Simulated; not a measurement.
A set of 12 reactions (ligand exchange), with CCSD(T)/CBS values in kJ/mol:

```tsv
reaction	ΔE
`C=C(F)[SiH2]S` + NH₃ → `C=C(F)[SiH2]N` + H₂S	7.3
`N[SiH2][CH2][AlH2]` + NH₃ → `N[SiH2]N` + `[CH3][AlH2]`	-45.4
`[SiH3]S[SiH](Cl)Cl` + H–F → `F[SiH](Cl)Cl` + `[SiH3]S`	-71.8
`[SiH3]C[NH][GaH2]` + `OB1N[SiH2]1` → `[SiH3]OB1N[SiH2]1` + `C[NH][GaH2]`	-109.9
`[AlH2][CH2][AlH][GeH3]` + HCl → `[Cl][AlH][GeH3]` + `[CH3][AlH2]`	-139.3
`BCO[SiH2][SiH3]` + `C=C(O)Cl` → `C=C(Cl)O[SiH3]` + `BCO[SiH3]`	-92.7
`[SiH3]N[SiH2][GaH2]` + `O[SiH](O)F` → `O[SiH](F)[O][GaH2]` + `[SiH3]N[SiH3]`	-69.9
`N[SiH2]B(N)O` + HCl → `NB(O)[SiH2]Cl` + NH₃	-57.7
`NC(=O)B(O)F` + `C=N` → `C=NB(O)F` + `NC=O`	-60.1
`N[SiH2]B(N)O` + HCl → `N[SiH2]B(O)Cl` + NH₃	17.8
`[SiH3]S[SiH](Cl)Cl` + `N=C(N)[SeH]` → `N=C(N)[Se][SiH3]` + `S[SiH](Cl)Cl`	0.2
`[GeH3][CH]1N[SiH2]1` + H–F → `[F][GeH3]` + `C1N[SiH2]1`	-54.0
```

Program: an electronic-structure code. Geometries: PBE0-D4/def2-TZVP. ΔE: electronic, gas phase. CCSD(T)/CBS is the MP2 limit (def2-TZVPP, def2-QZVPP) plus CCSD(T) − MP2 in def2-TZVPP, frozen cores. This one scheme is used for every species. Functionals use def2-TZVPP. For Ga, Ge, Se outer-core shells are correlated without core-valence functions, which leaves a few kJ/mol of doubt a bond. Scalar relativity is left out up to krypton. One conformer a species, not always the lowest. Close contacts that the SMILES don't draw, and that count in the energies: Ga···O 2.28 Å in `O[SiH](F)[O][GaH2]`.

(1) Give the mean, mean absolute and largest difference (level minus CCSD(T)/CBS, kJ/mol) for: PBE-D4, r2SCAN-D4, PBE0-D4, ωB97X-V, ωB97M-V, B2PLYP, PBE, PBE0, CCSD/def2-TZVPP, CCSD(T)/def2-TZVPP, HF/def2-QZVPP, MP2/def2-QZVPP, SCS-MP2/def2-QZVPP, HF/CBS(def2). (Estimate.)

The largest T1 diagnostic in the set is 0.016, for `NC=O` (customary mark 0.02).

CCSD(T)/CBS is a level of theory with its own doubt, and the functionals carry their triple-zeta basis error, so these figures describe this set and don't rank the functionals.

Results:

(1) The calculation gave: 
```json
{"level": "PBE-D4", "mean": "6.9", "mean absolute": "8.7", "largest": "25.5"}
{"level": "r2SCAN-D4", "mean": "-1.3", "mean absolute": "4.3", "largest": "-15.3"}
{"level": "PBE0-D4", "mean": "4.5", "mean absolute": "6.6", "largest": "19.1"}
{"level": "ωB97X-V", "mean": "-2.5", "mean absolute": "4.2", "largest": "-17.8"}
{"level": "ωB97M-V", "mean": "-2.1", "mean absolute": "3.5", "largest": "-13.8"}
{"level": "B2PLYP", "mean": "-5.6", "mean absolute": "6.1", "largest": "-18.8"}
{"level": "PBE", "mean": "4.0", "mean absolute": "7.7", "largest": "26.0"}
{"level": "PBE0", "mean": "1.9", "mean absolute": "6.1", "largest": "19.3"}
{"level": "CCSD/def2-TZVPP", "mean": "-2.6", "mean absolute": "4.1", "largest": "-12.1"}
{"level": "CCSD(T)/def2-TZVPP", "mean": "-0.5", "mean absolute": "2.7", "largest": "-6.2"}
{"level": "HF/def2-QZVPP", "mean": "-18.3", "mean absolute": "18.4", "largest": "-42.1"}
{"level": "MP2/def2-QZVPP", "mean": "-1.6", "mean absolute": "3.2", "largest": "-9.9"}
{"level": "SCS-MP2/def2-QZVPP", "mean": "-5.1", "mean absolute": "5.4", "largest": "-14.7"}
{"level": "HF/CBS(def2)", "mean": "-18.4", "mean absolute": "18.6", "largest": "-42.6"}
```

Wall-clock times of runs on species here (2 to 14 atoms): PBE-D4/def2-TZVPP single point (39 runs), 0.2 to 11 s each on 2 to 4 threads; r2SCAN-D4/def2-TZVPP single point (39 runs), 0.45 to 17 s each on 2 to 4 threads; B97M-V/def2-TZVPP single point (33 runs), 0.45 to 16 s each on 2 to 4 threads; CCSD(T)/def2-QZVPP single point (9 runs), 0.75 s to 6.2 min each on 2 threads, plus one NVIDIA H100 GPU for 3 of the runs; PBE0-D4/def2-TZVP relaxation (39 runs), 0.6 s to 3.5 min each on 2 to 4 threads; PBE0-D4/def2-TZVP vibrational analysis (33 runs), 1.2 s to 4 min each on 2 to 4 threads. They ran on various AMD EPYC, Arm Neoverse and Intel Xeon processors (where recorded). Some hosts and some GPUs were shared, so the times are rough. The program was a development build.
